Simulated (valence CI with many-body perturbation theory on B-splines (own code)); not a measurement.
# Bk89+: electric-dipole lines

Level of theory: configuration interaction combined with many-body perturbation theory (CI+MBPT): six valence electrons over a frozen Dirac-Fock core [He], a basis of 9 s, 9 p, 8 d, 6 f, 3 g, 1 h functions for each j, with the one-electron correlation potential Σ1 (screened to all orders), the two-electron term Σ2, the three-electron term Σ3, Breit, model QED; selected single and double excitations, second order for the rest, scaled by the run's own slope (own B-spline code, finite nucleus).

The last digits are not significant, and no measured levels were compared; by estimate large intervals hold to a few tenths of a per cent, small ones and those within an open d or f shell to about a per cent. Among the levels kept, up to 1800 cm⁻¹ of a level comes from second order outside the variational space, and about a tenth of that is noise between levels of different J, which matters for small intervals.

Lines 51 to 100 of 219 in falling wavelength, among levels below 168460 × 10³ cm⁻¹, chosen from the strongest by gf and those to the six lowest levels. Wavelengths and rates use the calculated energies. Electric multipoles are in the length gauge with retardation, E1 and E2 with the static RPA response of the core. Weak lines are less certain than strong ones. Lines between different terms over intervals too small for the method are left out, as are lines whose strength nearly cancels. The highest levels of a list are the least certain.

Levels are named by their leading jj configuration (3d3/2^4 stands for four electrons in 3d with j = 3/2), which in mixed levels can hold well under half, so a name can repeat and another be missing. Letters in brackets count levels of one name in rising energy.

```tsv
λ vac (nm)	Upper	Lower	A (s⁻¹)	S (a.u.) with core polarisation	S without
2.405	(2s^2 2p1/2^2 2p3/2 3d5/2) J=2	(2s^2 2p1/2^2 2p3/2 3p3/2) J=3	1.60e+10	5.51e-04	5.51e-04
2.336	(2s 2p1/2^2 2p3/2^2 3s) J=3	(2s^2 2p1/2 2p3/2^2 3s) J=3	3.61e+10	1.59e-03	1.59e-03
2.318	(2s^2 2p1/2^2 2p3/2 3d5/2) J=3	(2s^2 2p1/2^2 2p3/2 3p3/2) J=3	1.41e+11	6.08e-03	6.08e-03
2.301	(2s 2p1/2^2 2p3/2^2 3p1/2) J=1 [a]	(2s^2 2p1/2 2p3/2^2 3p1/2) J=0	3.65e+10	6.59e-04	6.59e-04
2.262	(2s 2p1/2^2 2p3/2^2 3p1/2) J=3	(2s^2 2p1/2 2p3/2^2 3p1/2) J=3	3.86e+10	1.54e-03	1.54e-03
2.252	(2s 2p1/2^2 2p3/2^2 3p1/2) J=2 [a]	(2s^2 2p1/2 2p3/2^2 3p1/2) J=3	8.09e+09	2.28e-04	2.28e-04
2.249	(2s 2p1/2^2 2p3/2^2 3s) J=3	(2s^2 2p1/2 2p3/2^2 3s) J=2 [a]	3.81e+10	1.50e-03	1.50e-03
2.236	(2s^2 2p1/2^2 2p3/2 3d5/2) J=1	(2s^2 2p1/2^2 2p3/2 3p3/2) J=1	3.84e+11	6.36e-03	6.36e-03
2.212	(2s 2p1/2^2 2p3/2^2 3p1/2) J=3	(2s^2 2p1/2 2p3/2^2 3p1/2) J=2 [a]	2.88e+10	1.08e-03	1.08e-03
2.203	(2s 2p1/2^2 2p3/2^2 3p1/2) J=2 [a]	(2s^2 2p1/2 2p3/2^2 3p1/2) J=2 [a]	4.09e+10	1.08e-03	1.08e-03
2.202	(2s 2p1/2^2 2p3/2^2 3s) J=2 [a]	(2s^2 2p1/2 2p3/2^2 3s) J=2 [b]	3.21e+10	8.45e-04	8.47e-04
2.178	(2s 2p1/2^2 2p3/2^2 3p1/2) J=2 [a]	(2s^2 2p1/2 2p3/2^2 3p1/2) J=1 [a]	6.17e+10	1.57e-03	1.58e-03
2.135	(2s 2p1/2^2 2p3/2^2 3s) J=2 [a]	(2s^2 2p1/2 2p3/2^2 3s) J=1 [a]	4.69e+10	1.13e-03	1.13e-03
2.055	(2s 2p1/2^2 2p3/2^2 3s) J=1 [a]	(2s^2 2p1/2 2p3/2^2 3s) J=1 [b]	7.91e+10	1.02e-03	1.02e-03
2.045	(2s 2p1/2^2 2p3/2^2 3s) J=1 [a]	(2s^2 2p1/2 2p3/2^2 3s) J=0	2.35e+10	2.98e-04	2.98e-04
2.001	(2s 2p1/2^2 2p3/2^3) J=2	(2s^2 2p1/2 2p3/2^3) J=2	7.47e+10	1.48e-03	1.48e-03
1.997	(2s 2p1/2^2 2p3/2^2 3p1/2) J=1 [a]	(2s^2 2p1/2 2p3/2^2 3p1/2) J=1 [b]	8.70e+10	1.03e-03	1.03e-03
1.987	(2s 2p1/2^2 2p3/2^2 3p1/2) J=0	(2s^2 2p1/2 2p3/2^2 3p1/2) J=1 [b]	1.98e+11	7.65e-04	7.66e-04
1.979	(2s 2p1/2 2p3/2^4) J=1	(2s^2 2p3/2^4) J=0	9.04e+10	1.04e-03	1.04e-03
1.956	(2s 2p1/2^2 2p3/2^2 3p1/2) J=1 [b]	(2s^2 2p1/2 2p3/2^2 3p1/2) J=2 [b]	6.74e+10	7.47e-04	7.48e-04
1.954	(2s 2p1/2^2 2p3/2^2 3p1/2) J=2 [b]	(2s^2 2p1/2 2p3/2^2 3p1/2) J=2 [b]	2.87e+10	5.28e-04	5.29e-04
1.952	(2s 2p1/2^2 2p3/2^3) J=2	(2s^2 2p1/2 2p3/2^3) J=1	8.21e+10	1.51e-03	1.51e-03
1.870	(2s 2p1/2^2 2p3/2^2 3s) J=0	(2s^2 2p1/2 2p3/2^2 3s) J=1 [b]	1.21e+11	3.89e-04	3.90e-04
1.789	(2s 2p1/2^2 2p3/2^2 3s) J=1 [b]	(2s^2 2p1/2 2p3/2^2 3s) J=2 [b]	1.19e+11	1.01e-03	1.01e-03
1.747	(2s 2p1/2^2 2p3/2^2 3p1/2) J=2 [b]	(2s^2 2p1/2 2p3/2^2 3p1/2) J=3	1.76e+11	2.31e-03	2.32e-03
1.745	(2s 2p1/2^2 2p3/2^2 3s) J=1 [b]	(2s^2 2p1/2 2p3/2^2 3s) J=1 [a]	3.25e+10	2.56e-04	2.56e-04
1.721	(2s 2p1/2^2 2p3/2^2 3s) J=2 [b]	(2s^2 2p1/2 2p3/2^2 3s) J=3	1.35e+11	1.70e-03	1.71e-03
1.719	(2s 2p1/2^2 2p3/2^2 3p1/2) J=1 [b]	(2s^2 2p1/2 2p3/2^2 3p1/2) J=2 [a]	8.32e+10	6.26e-04	6.27e-04
1.717	(2s 2p1/2^2 2p3/2^2 3p1/2) J=2 [b]	(2s^2 2p1/2 2p3/2^2 3p1/2) J=2 [a]	2.07e+10	2.58e-04	2.58e-04
1.703	(2s 2p1/2^2 2p3/2^2 3p1/2) J=1 [b]	(2s^2 2p1/2 2p3/2^2 3p1/2) J=1 [a]	3.64e+10	2.66e-04	2.67e-04
1.673	(2s 2p1/2^2 2p3/2^2 3s) J=2 [b]	(2s^2 2p1/2 2p3/2^2 3s) J=2 [a]	3.32e+10	3.84e-04	3.85e-04
1.661	(2p1/2^2 2p3/2^4) J=0	(2s 2p1/2 2p3/2^4) J=1	6.31e+11	1.43e-03	1.43e-03
1.660	(2s 2p1/2^2 2p3/2^3) J=1	(2s^2 2p1/2 2p3/2^3) J=2	2.16e+11	1.46e-03	1.47e-03
1.626	(2s 2p1/2^2 2p3/2^3) J=1	(2s^2 2p1/2 2p3/2^3) J=1	4.99e+10	3.17e-04	3.18e-04
0.7503	(2s^2 2p1/2^2 2p3/2 3d3/2) J=2	(2s^2 2p1/2^2 2p3/2 3p1/2) J=1	8.81e+12	9.19e-03	9.19e-03
0.7501	(2s^2 2p1/2^2 2p3/2 3d3/2) J=2	(2s^2 2p1/2^2 2p3/2 3p1/2) J=2	8.68e+12	9.04e-03	9.04e-03
0.7457	(2s^2 2p1/2^2 2p3/2 3d3/2) J=3	(2s^2 2p1/2^2 2p3/2 3p1/2) J=2	1.78e+13	2.55e-02	2.55e-02
0.7448	(2s^2 2p1/2^2 2p3/2 3p3/2) J=1	(2s^2 2p1/2^2 2p3/2 3s) J=1	2.09e+13	1.28e-02	1.28e-02
0.7428	(2s^2 2p1/2^2 2p3/2 3d3/2) J=1	(2s^2 2p1/2^2 2p3/2 3p1/2) J=1	1.49e+13	9.06e-03	9.07e-03
0.7425	(2s^2 2p1/2^2 2p3/2 3d3/2) J=1	(2s^2 2p1/2^2 2p3/2 3p1/2) J=2	3.12e+12	1.89e-03	1.89e-03
0.7396	(2s^2 2p1/2^2 2p3/2 3p3/2) J=3	(2s^2 2p1/2^2 2p3/2 3s) J=2	2.59e+13	3.62e-02	3.62e-02
0.7389	(2s^2 2p1/2^2 2p3/2 3p3/2) J=1	(2s^2 2p1/2^2 2p3/2 3s) J=2	4.41e+12	2.64e-03	2.64e-03
0.7382	(2s^2 2p1/2^2 2p3/2 3d3/2) J=0	(2s^2 2p1/2^2 2p3/2 3p1/2) J=1	1.84e+13	3.66e-03	3.66e-03
0.7263	(2s^2 2p1/2^2 2p3/2 3p3/2) J=2	(2s^2 2p1/2^2 2p3/2 3s) J=1	1.40e+13	1.32e-02	1.32e-02
0.7207	(2s^2 2p1/2^2 2p3/2 3p3/2) J=2	(2s^2 2p1/2^2 2p3/2 3s) J=2	1.39e+13	1.29e-02	1.29e-02
0.7097	(2s^2 2p1/2^2 2p3/2 3p3/2) J=0	(2s^2 2p1/2^2 2p3/2 3s) J=1	2.98e+13	5.26e-03	5.26e-03
0.6142	(2s^2 2p1/2^2 2p3/2 3d5/2) J=3	(2s^2 2p1/2^2 2p3/2 3p1/2) J=2	5.17e+10	4.14e-05	4.14e-05
0.2780	(2s^2 2p3/2^4) J=0	(2s 2p1/2^2 2p3/2^3) J=1	1.50e+12	1.59e-05	1.59e-05
0.2297	(2s^2 2p1/2 2p3/2^2 3p1/2) J=2 [b]	(2s^2 2p1/2^2 2p3/2 3s) J=1	7.87e+11	2.35e-05	2.36e-05
0.2291	(2s^2 2p1/2 2p3/2^2 3p1/2) J=2 [b]	(2s^2 2p1/2^2 2p3/2 3s) J=2	4.36e+11	1.29e-05	1.29e-05
```

Run time: the run behind this needed 4.7 min of wall time on one thread of Intel Xeon at 2.3 GHz. The host was shared with other jobs.
